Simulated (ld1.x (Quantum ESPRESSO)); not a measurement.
# Cutoff test, Be (Z = 4), TM

- Element: Be
- Generator: ld1.x (Quantum ESPRESSO) 7.5
- Type: norm-conserving Troullier–Martins (Kleinman–Bylander form)
- Functional: PBE
- Relativity: non-relativistic
- Frozen core: [He]
- Valence charge: 2
- Reference configuration: 2s1 2p0 (charge +1)
- Partial waves: 2p (bound, empty): rc 2.25 bohr; 3d channel at 0.45 Ry: rc 2.10 bohr; 2s (bound): rc 1.90 bohr
- Local potential: the s channel
- Core correction: none

The pseudo-atom Hamiltonian at the reference potential is diagonalised in spherical Bessel functions j_l(qr) that vanish at 20 bohr, with q² up to the cutoff. All-electron valence levels (Ry): 2p -0.7186, 2s -1.0068.

How do the lowest levels (Ry) of each channel move with the cutoff, and are there ghosts?

```tsv
cutoff (Ry)	p #1	d #1	s #1	s #2	f #1	f #2	Σ f·Δε (mRy)
8	-0.6865	-0.1734	-0.9968	-0.2676	-0.0490	0.0517	10.0
10	-0.6994	-0.1734	-1.0024	-0.2690	-0.0490	0.0517	4.4
12	-0.7083	-0.1735	-1.0050	-0.2697	-0.0490	0.0517	1.8
15	-0.7156	-0.1735	-1.0058	-0.2700	-0.0490	0.0517	1.0
18	-0.7176	-0.1735	-1.0060	-0.2700	-0.0490	0.0517	0.8
21	-0.7183	-0.1735	-1.0060	-0.2700	-0.0490	0.0517	0.8
400	-0.7186	-0.1735	-1.0068	-0.2702	-0.0490	0.0517	0.0
```

Result: no extra level below or beside the all-electron valence levels (p, d, s, f tested); 10 mRy is reached at 10 Ry and 1 mRy at 15 Ry.

The cutoffs count occupied waves only; the empty 2p level needs 15 Ry at the loose tolerance.

The calculation behind this took 0.81 s on one thread (processor not recorded).
